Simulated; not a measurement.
The numbers below are computed, except where a source is named.
Species: the bromine ion Br4+. Configuration: [Ar] 3d10 4s2 4f1 (not the ground configuration). Level of theory: scalar-relativistic Kohn-Sham, BLYP, spin-polarised, spherical densities, point nucleus; open shells are filled with parallel spins first (a radial shooting solver on a logarithmic mesh with Libxc functionals).

Unscreened Slater integrals over Kohn-Sham orbitals (hartree). They are taken over the spin-up orbitals.

F0(4f,4f): 0.28184
F2(4f,4f): 0.15156
F4(4f,4f): 0.099653
F6(4f,4f): 0.073190
F0(4f,4s): 0.34906
G3(4f,4s): 0.063001
F0(4f,3d): 0.35964
F2(4f,3d): 0.031063
F4(4f,3d): 0.0087191
G1(4f,3d): 0.0091962
G3(4f,3d): 0.0052099
G5(4f,3d): 0.0035524
F0(4f,3p): 0.35985
F2(4f,3p): 0.028470
G2(4f,3p): 0.0043807
G4(4f,3p): 0.0028162
F0(4s,4s): 0.60705
F0(4s,3d): 0.76675
G2(4s,3d): 0.072536
F0(4s,3p): 0.77002
G1(4s,3p): 0.058969
F0(3d,3d): 1.5716
F2(3d,3d): 0.75303
F4(3d,3d): 0.47383
F0(3d,3p): 1.5800
F2(3d,3p): 0.75895
G1(3d,3p): 0.91656
G3(3d,3p): 0.56881
F0(3p,3p): 1.6043
F2(3p,3p): 0.80456

Derived for the open shells (J is the average intra-shell exchange parameter used in DFT+U). 4f: F4/F2 = 0.657, F6/F2 = 0.483, J = (286 F2 + 195 F4 + 250 F6)/6435 = 0.01260 hartree.

Run time: the run behind this took 0.18 s on one thread (processor not recorded).
